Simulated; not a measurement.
Results of a calculation; reference values are marked as such.
Species: Ac+. Configuration: [Rn] 7s2. Code: a radial shooting solver on a logarithmic mesh with Libxc functionals. Model: Dirac Kohn-Sham, PBEsol, spin-unpolarised, spherical densities, finite nucleus; Fermi nuclear charge, rms radius 5.6697 fm.

Spin-orbit splittings of the eigenvalues, e(l+1/2) - e(l-1/2), with zeta = 2 splitting/(2l+1) and mean radii in bohr:

| shell | occ. | splitting (eV) | zeta (eV) | <r> j=l-1/2 | <r> j=l+1/2 |
|---|---|---|---|---|---|
| 2p | 6 | 3248 | 2165 | 0.04833 | 0.05815 |
| 3p | 6 | 741.5 | 494.3 | 0.1455 | 0.1633 |
| 3d | 10 | 153.1 | 61.22 | 0.1411 | 0.1463 |
| 4p | 6 | 190.0 | 126.7 | 0.3366 | 0.3725 |
| 4d | 10 | 35.24 | 14.10 | 0.3711 | 0.3820 |
| 4f | 14 | 8.877 | 2.536 | 0.3761 | 0.3817 |
| 5p | 6 | 42.73 | 28.49 | 0.7478 | 0.8281 |
| 5d | 10 | 6.183 | 2.473 | 0.9450 | 0.9747 |
| 6p | 6 | 6.856 | 4.571 | 1.797 | 2.026 |

Time and hardware: the run behind this needed 0.24 s on one thread (processor not recorded).
